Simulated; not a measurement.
All-electron atom: the mercury ion Hg9+ in [Xe] 4f14 5d3.

All-electron calculation, scalar-relativistic Kohn-Sham, PBE, spin-unpolarised, spherical densities, point nucleus. Program: a radial shooting solver on a logarithmic mesh with Libxc functionals.

Energy parts (eV):
total: -533353.67
kinetic: 598999.88
electron-nucleus: -1318169.52
Hartree: 195743.96
exchange-correlation: -9928.00

Orbitals (lengths in bohr, moments of r in powers of bohr; r(90%) holds 90 % of the orbital's charge):
| orbital | occ. | eigenvalue (eV) | r(90%) | <r^4> |
|---|---|---|---|---|
| 1s | 2 | -83341.67 | 0.0303 | 3.988e-07 |
| 2s | 2 | -14897.08 | 0.109 | 0.00005816 |
| 2p | 6 | -12864.81 | 0.103 | 0.00004760 |
| 3s | 2 | -3650.825 | 0.265 | 0.002097 |
| 3p | 6 | -3063.777 | 0.272 | 0.002318 |
| 3d | 10 | -2447.146 | 0.256 | 0.001780 |
| 4s | 2 | -920.1979 | 0.572 | 0.04649 |
| 4p | 6 | -727.6570 | 0.616 | 0.06221 |
| 4d | 10 | -499.4367 | 0.668 | 0.08471 |
| 5s | 2 | -263.3622 | 1.24 | 1.037 |
| 4f | 14 | -246.1541 | 0.762 | 0.1464 |
| 5p | 6 | -208.4596 | 1.40 | 1.659 |
| 5d | 3 | -142.7777 | 1.70 | 3.561 |

The highest occupied level is 5d at -142.78 eV. The density falls to 0.001 e/bohr^3 at r = 2.46 bohr. For comparison, the ionisation energy in NIST's Atomic Spectra Database is 153 eV (theoretical). In exact Kohn-Sham theory the highest level is minus the ionisation energy, but local and semilocal functionals leave it too shallow, through self-interaction and a potential that decays too fast; potentials with the right tail come closer. Summed over all electrons, <r^2> = 21.26 bohr^2, which gives a Langevin (diamagnetic) susceptibility term of -16.8 x 10^-6 cm^3/mol.

Beside tabulated values, note that spin-unpolarised runs miss the spin-polarisation part of the exchange energy of open shells.

Timing: the run behind this took 0.21 s of wall time on one thread (processor not recorded).
